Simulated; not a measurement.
The numbers below are computed, except where a source is named.
Species: neutral bohrium. Configuration: [Rn] 5f14 6d5 7s2 (the NIST ground configuration). Level of theory: scalar-relativistic Kohn-Sham, PBE, spin-unpolarised, spherical densities, finite nucleus; Fermi nuclear charge, rms radius 5.97 fm (estimated from 0.836 A^(1/3) + 0.57 fm) (a radial shooting solver on a logarithmic mesh with Libxc functionals).

Unscreened Slater integrals over Kohn-Sham orbitals (cm^-1). Empty in this configuration: 7p.

integral    value
F0(6d,6d)   90526
F2(6d,6d)   46273
F4(6d,6d)   30267
F0(6d,7s)   76261
G2(6d,7s)   29294
F0(6d,5f)  116840
F2(6d,5f)   31874
F4(6d,5f)   15473
G1(6d,5f)   12101
G3(6d,5f)   10164
G5(6d,5f)  7986.8
F0(6d,6p)  109080
F2(6d,6p)   49661
G1(6d,6p)   53378
G3(6d,6p)   33283
F0(6d,7p)   50087
F2(6d,7p)   16071
G1(6d,7p)   10383
G3(6d,7p)  7194.4
F0(7s,7s)   68735
F0(7s,5f)   88369
G3(7s,5f)  3550.1
F0(7s,6p)   84768
G1(7s,6p)  8873.8
F0(7s,7p)   48256
G1(7s,7p)   21418
F0(5f,5f)  239350
F2(5f,5f)  120880
F4(5f,5f)   80005
F6(5f,5f)   59203
F0(5f,6p)  173360
F2(5f,6p)   71127
G2(5f,6p)   37941
G4(5f,6p)   29374
F0(5f,7p)   53173
F2(5f,7p)  5129.4
G2(5f,7p)  1085.6
G4(5f,7p)  965.67
F0(6p,6p)  148410
F2(6p,6p)   81172
F0(6p,7p)   52184
F2(6p,7p)  9013.3
G0(6p,7p)  1277.6
G2(6p,7p)  1741.8
F0(7p,7p)   39767
F2(7p,7p)   20543

Derived for the open shells (J is the average intra-shell exchange parameter used in DFT+U). 6d: Racah B = F2/49 - 5 F4/441 = 601.2 cm^-1, C = 35 F4/441 = 2402 cm^-1, C/B = 4.00, F4/F2 = 0.654, J = (F2 + F4)/14 = 5467 cm^-1.

Cost: the run behind this took 0.2 s of wall time on one thread (processor not recorded).
